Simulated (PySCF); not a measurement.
Several molecules and their computed UV-vis stick spectra, shuffled. Method used: TDDFT wB97X-D/def2-SVPD, vertical, gas phase, core orbitals frozen in the response in PySCF 2.14.0, density-fitted response routines. Geometries: GFN2-xTB; one conformer of each isolated species. Triplets are in the Tamm–Dancoff approximation.

A. `CSc1ncc(C)nn1` (C5H7N3S)
B. `CO[C@@H]1[SiH2]C[Si@@H]1F` (C3H9FOSi2)
C. `O[Si@@H]1C[SiH2][C@H](F)C1` (C3H9FOSi2)
D. `CO/C([SiH3])=C\[SiH2]F` (C3H9FOSi2)
E. `O=NF` (FNO)

Lowest singlet levels (six at most, fewer where fewer were computed) with oscillator strengths:

1. 389 nm (f 0.004); 294 nm (f 0.000); 290 nm (f 0.025); 234 nm (f 0.392); 219 nm (f 0.000); 208 nm (f 0.000); T1 2.55 eV
2. 203 nm (f 0.335); 191 nm (f 0.009); 186 nm (f 0.000); 182 nm (f 0.005); 164 nm (f 0.003); 159 nm (f 0.003); T1 4.05 eV
3. 313 nm (f 0.002); 207 nm (f 0.000); 186 nm (f 0.003); 141 nm (f 0.028); 137 nm (f 0.000); 131 nm (f 0.002); T1 2.89 eV
4. 223 nm (f 0.003); 194 nm (f 0.026); 189 nm (f 0.002); 178 nm (f 0.013); 175 nm (f 0.016); 173 nm (f 0.002); T1 5.23 eV
5. 168 nm (f 0.003); 162 nm (f 0.010); 160 nm (f 0.009); 157 nm (f 0.021); 156 nm (f 0.133); 154 nm (f 0.018); T1 6.99 eV

**Question.** Match each spectrum to its molecule.

**Answer.** 1 = A, 2 = D, 3 = E, 4 = B, 5 = C.
- A: S1 at 3.19 eV, HOMO-1→LUMO (99%); Löwdin shares by element: HOMO sulfur 52%, carbon 16% or more, nitrogen 8% or more (atoms not listed hold the other 24%); LUMO nitrogen 61%, carbon 21% or more (atoms not listed hold the other 18%); HOMO -8.53 and LUMO -0.22 eV; point group Cs, 3 of its 6 listed states under f = 0.0005.
- B: S1 at 5.57 eV, HOMO→LUMO (87%), HOMO→LUMO+1 (8%); Löwdin shares by element: HOMO oxygen 44%, carbon 24% or more, silicon 12% or more (atoms not listed hold the other 21%); LUMO silicon 33%, carbon 24% or more (atoms not listed hold the other 42%); HOMO -8.86 and LUMO 1.38 eV.
- C: S1 at 7.40 eV, HOMO→LUMO (41%), HOMO→LUMO+2 (40%); Löwdin shares by element: HOMO carbon 46%, silicon 12% or more (atoms not listed hold the other 43%); LUMO silicon 40%, oxygen 8%, carbon 6% or more (atoms not listed hold the other 46%); HOMO -9.84 and LUMO 1.88 eV.
- D: S1 at 6.10 eV, HOMO→LUMO (96%); Löwdin shares by element: HOMO carbon 55% or more, oxygen 23%, silicon 6% or more (atoms not listed hold the other 15%); LUMO carbon 54% or more, silicon 22% (atoms not listed hold the other 24%); HOMO -9.07 and LUMO 1.11 eV.
- E: S1 at 3.96 eV, HOMO→LUMO (99%); Löwdin shares by element: HOMO oxygen 36%, fluorine 35%, nitrogen 29%; LUMO nitrogen 53%, oxygen 40%, fluorine 8%; HOMO -11.97 and LUMO -1.69 eV; point group Cs, 2 of its 6 listed states under f = 0.0005.

Cost: 5 timed runs behind this (TDDFT wB97X-D/def2-SVPD; inputs of 3 to 16 atoms) took 4.7 s to 2.6 min of wall time each (median 88 s), on one thread of Arm Neoverse N1 or Arm Neoverse V1 (where recorded). Some hosts were shared with other jobs, which can slow a run.
